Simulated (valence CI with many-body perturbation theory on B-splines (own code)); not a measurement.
**No88+: electric-dipole lines**

Level of theory: configuration interaction combined with many-body perturbation theory (CI+MBPT): four valence electrons over a frozen Dirac-Fock core [Ne], a basis of 11 s, 11 p, 10 d, 8 f, 5 g, 2 h functions for each j, with the one-electron correlation potential Σ1, the two-electron term Σ2, the three-electron term Σ3, Breit, model QED; selected CI, second order for the rest, scaled by the run's own slope (own B-spline code, finite nucleus).

No measured spectrum was set against this ion. As an estimate, large intervals hold to a few tenths of a per cent, small ones and those within an open d or f shell to about a per cent. Among the levels kept, up to 640 cm⁻¹ of a level comes from second order outside the variational space, and about a tenth of that is noise between levels of different J, which matters for small intervals.

Lines 101 to 150 of 523 in falling wavelength, among levels below 485.02 Ry, chosen from the strongest by gf and those to the six lowest levels. Wavelengths and rates use the calculated energies. Electric multipoles are in the length gauge, E1 and E2 with the static RPA response of the core. Weak lines are less certain than strong ones. Lines between different terms over intervals too small for the method are left out, as are lines whose strength nearly cancels. Where a level lies close to another of its J and parity, the split of strength between their lines is uncertain. The highest levels of a list are the least certain.

Levels are named by their leading jj configuration (3d3/2^4 stands for four electrons in 3d with j = 3/2), which in mixed levels can hold well under half, so a name can repeat and another be missing. Letters in brackets count levels of one name in rising energy.

| λ vac (nm) | Upper | Lower | A (s⁻¹) | S (a.u.) with core polarisation | S without |
| --- | --- | --- | --- | --- | --- |
| 1.755 | (3s 3p1/2 3d3/2 3d5/2) J=3 [d] | (3s 3p1/2 3p3/2 3d3/2) J=2 [e] | 9.03e+11 | 1.69e-02 | 1.70e-02 |
| 1.752 | (3s^2 3d5/2^2) J=2 | (3s^2 3p3/2 3d5/2) J=3 | 4.82e+11 | 6.40e-03 | 6.45e-03 |
| 1.752 | (3s 3p1/2 3p3/2 3d5/2) J=3 [b] | (3s 3p1/2 3p3/2^2) J=3 | 1.19e+12 | 2.22e-02 | 2.23e-02 |
| 1.749 | (3s 3p1/2 3p3/2 3d5/2) J=2 [a] | (3s 3p1/2 3p3/2^2) J=2 [a] | 1.11e+12 | 1.46e-02 | 1.48e-02 |
| 1.749 | (3p1/2^2 3p3/2 3d5/2) J=4 | (3s 3p1/2 3p3/2 3d3/2) J=3 [a] | 5.39e+11 | 1.28e-02 | 1.29e-02 |
| 1.748 | (3s 3p1/2^2 3d5/2) J=2 | (3s 3p1/2^2 3p3/2) J=1 | 1.06e+12 | 1.40e-02 | 1.41e-02 |
| 1.748 | (3s^2 3p1/2 3d5/2) J=3 | (3s^2 3p1/2 3p3/2) J=2 | 1.54e+12 | 2.85e-02 | 2.87e-02 |
| 1.747 | (3s 3p1/2 3d3/2 3d5/2) J=3 [c] | (3s 3p1/2 3p3/2 3d3/2) J=2 [d] | 1.62e+12 | 2.98e-02 | 3.01e-02 |
| 1.744 | (3s 3p1/2 3d5/2^2) J=4 [b] | (3s 3p1/2 3p3/2 3d5/2) J=4 [c] | 6.62e+11 | 1.56e-02 | 1.58e-02 |
| 1.742 | (3p1/2^2 3d3/2 3d5/2) J=2 | (3p1/2^2 3p3/2 3d3/2) J=1 | 7.76e+11 | 1.01e-02 | 1.02e-02 |
| 1.742 | (3s 3p1/2 3d3/2 3d5/2) J=1 [c] | (3s^2 3d3/2^2) J=0 [a] | 6.21e+11 | 4.86e-03 | 4.90e-03 |
| 1.741 | (3s 3p1/2 3d5/2^2) J=1 [b] | (3s 3p1/2 3p3/2 3d5/2) J=2 [d] | 1.20e+12 | 9.38e-03 | 9.46e-03 |
| 1.740 | (3s^2 3d3/2 3d5/2) J=2 | (3s^2 3p3/2 3d3/2) J=2 | 6.80e+11 | 8.84e-03 | 8.92e-03 |
| 1.736 | (3s 3p1/2 3d5/2^2) J=4 [b] | (3s 3p1/2 3p3/2 3d5/2) J=3 [c] | 3.08e+11 | 7.16e-03 | 7.22e-03 |
| 1.736 | (3s 3p1/2 3d3/2 3d5/2) J=2 [b] | (3s 3p1/2 3p3/2 3d3/2) J=2 [c] | 8.16e+11 | 1.05e-02 | 1.06e-02 |
| 1.735 | (3s 3p1/2 3p3/2 3d5/2) J=2 [d] | (3s 3p1/2 3p3/2^2) J=1 [b] | 1.97e+12 | 2.54e-02 | 2.57e-02 |
| 1.735 | (3s 3p1/2 3p3/2 3d5/2) J=4 [b] | (3s 3p1/2 3p3/2^2) J=3 | 9.92e+11 | 2.30e-02 | 2.32e-02 |
| 1.734 | (3s^2 3p3/2 3d5/2) J=1 | (3s^2 3p3/2^2) J=0 | 1.79e+12 | 1.38e-02 | 1.39e-02 |
| 1.732 | (3s^2 3d3/2 3d5/2) J=2 | (3s^2 3p3/2 3d3/2) J=1 | 1.24e+12 | 1.59e-02 | 1.60e-02 |
| 1.730 | (3p1/2^2 3p3/2 3d5/2) J=1 | (3p1/2^2 3p3/2^2) J=0 | 1.09e+12 | 8.34e-03 | 8.41e-03 |
| 1.729 | (3s 3p1/2 3d3/2 3d5/2) J=2 [c] | (3s 3p1/2 3p3/2 3d3/2) J=1 [c] | 3.94e+11 | 5.03e-03 | 5.07e-03 |
| 1.729 | (3s 3p3/2^2 3d5/2) J=2 [a] | (3s 3p3/2^3) J=2 | 2.29e+12 | 2.92e-02 | 2.95e-02 |
| 1.729 | (3s 3p1/2 3d5/2^2) J=3 [b] | (3s 3p1/2 3p3/2 3d5/2) J=3 [c] | 4.26e+11 | 7.61e-03 | 7.67e-03 |
| 1.728 | (3s 3p1/2 3d3/2 3d5/2) J=2 [a] | (3s 3p1/2 3p3/2 3d3/2) J=1 [a] | 8.75e+11 | 1.11e-02 | 1.12e-02 |
| 1.727 | (3s^2 3p1/2 3d5/2) J=2 | (3s^2 3p1/2 3p3/2) J=1 | 1.68e+12 | 2.13e-02 | 2.15e-02 |
| 1.727 | (3s 3p3/2^2 3d5/2) J=3 [b] | (3s 3p3/2^3) J=2 | 4.80e+11 | 8.54e-03 | 8.61e-03 |
| 1.727 | (3s 3p1/2 3d5/2^2) J=3 [a] | (3s 3p1/2 3p3/2 3d5/2) J=2 [b] | 3.84e+11 | 6.84e-03 | 6.90e-03 |
| 1.725 | (3s 3p1/2^2 3d5/2) J=3 | (3s 3p1/2^2 3p3/2) J=2 | 1.45e+12 | 2.58e-02 | 2.60e-02 |
| 1.724 | (3s 3p1/2 3p3/2 3d5/2) J=2 [c] | (3s 3p1/2 3p3/2^2) J=1 [a] | 1.69e+12 | 2.14e-02 | 2.16e-02 |
| 1.719 | (3s 3p1/2 3d3/2 3d5/2) J=3 [a] | (3s 3p1/2 3p3/2 3d3/2) J=2 [a] | 1.39e+12 | 2.44e-02 | 2.47e-02 |
| 1.719 | (3p1/2^2 3p3/2 3d5/2) J=3 | (3s 3p1/2 3p3/2 3d3/2) J=2 [b] | 1.89e+12 | 3.32e-02 | 3.35e-02 |
| 1.719 | (3p1/2^2 3d3/2 3d5/2) J=1 | (3p1/2^2 3p3/2 3d3/2) J=1 | 6.23e+11 | 4.68e-03 | 4.72e-03 |
| 1.719 | (3s 3p1/2 3d3/2 3d5/2) J=5 | (3s 3p1/2 3p3/2 3d3/2) J=4 | 1.56e+12 | 4.29e-02 | 4.33e-02 |
| 1.718 | (3s 3p1/2 3p3/2 3d5/2) J=1 [c] | (3s 3p1/2 3p3/2^2) J=1 [a] | 1.14e+12 | 8.59e-03 | 8.66e-03 |
| 1.717 | (3s 3p1/2 3d3/2 3d5/2) J=2 [c] | (3s 3p1/2 3p3/2 3d3/2) J=1 [b] | 9.20e+11 | 1.15e-02 | 1.16e-02 |
| 1.717 | (3s 3p1/2 3d5/2^2) J=2 [a] | (3s 3p1/2 3p3/2 3d5/2) J=3 [a] | 4.73e+11 | 5.90e-03 | 5.96e-03 |
| 1.717 | (3s 3p1/2 3d5/2^2) J=0 | (3s 3p1/2 3p3/2 3d5/2) J=1 [b] | 1.94e+12 | 4.84e-03 | 4.88e-03 |
| 1.717 | (3s 3p1/2 3d3/2 3d5/2) J=4 [a] | (3s 3p1/2 3p3/2 3d3/2) J=3 [a] | 8.39e+11 | 1.89e-02 | 1.90e-02 |
| 1.717 | (3s 3p3/2^2 3d5/2) J=2 [c] | (3s 3p3/2^3) J=1 | 3.25e+12 | 4.06e-02 | 4.09e-02 |
| 1.717 | (3s^2 3d3/2 3d5/2) J=1 | (3s^2 3p3/2 3d3/2) J=1 | 8.47e+11 | 6.34e-03 | 6.40e-03 |
| 1.716 | (3s 3p1/2 3p3/2 3d5/2) J=3 [a] | (3s 3p1/2 3p3/2^2) J=2 [a] | 2.25e+12 | 3.93e-02 | 3.96e-02 |
| 1.716 | (3s^2 3d3/2 3d5/2) J=1 | (3s^2 3p3/2 3d3/2) J=0 | 9.18e+11 | 6.86e-03 | 6.92e-03 |
| 1.711 | (3s 3p1/2 3p3/2 3d5/2) J=2 [c] | (3s 3p1/2 3p3/2^2) J=2 [b] | 5.88e+11 | 7.28e-03 | 7.34e-03 |
| 1.710 | (3s 3p1/2 3p3/2 3d5/2) J=1 [b] | (3s 3p1/2 3p3/2^2) J=0 | 1.05e+12 | 7.75e-03 | 7.81e-03 |
| 1.710 | (3p1/2^2 3d5/2^2) J=4 | (3s 3p1/2 3d3/2 3d5/2) J=4 [a] | 2.23e+11 | 4.94e-03 | 4.98e-03 |
| 1.708 | (3p1/2^2 3d3/2 3d5/2) J=4 | (3s 3p1/2 3d3/2^2) J=3 | 5.32e+11 | 1.18e-02 | 1.19e-02 |
| 1.706 | (3s 3p1/2 3d3/2 3d5/2) J=1 [a] | (3s 3p1/2 3p3/2 3d3/2) J=1 [a] | 8.21e+11 | 6.04e-03 | 6.09e-03 |
| 1.706 | (3s 3p1/2 3p3/2 3d5/2) J=3 [d] | (3s 3p1/2 3p3/2^2) J=2 [b] | 1.84e+12 | 3.16e-02 | 3.19e-02 |
| 1.705 | (3s 3p1/2 3d3/2 3d5/2) J=4 [b] | (3s 3p1/2 3p3/2 3d3/2) J=4 | 2.46e+11 | 5.42e-03 | 5.47e-03 |
| 1.704 | (3s 3p1/2 3d3/2 3d5/2) J=2 [a] | (3s 3p1/2 3p3/2 3d3/2) J=2 [a] | 6.70e+11 | 8.18e-03 | 8.25e-03 |

Cost: the calculation behind this took 73 s of wall time on one thread of Intel Xeon 6975P-C (Granite Rapids). The host was shared with other jobs, which can slow a run.
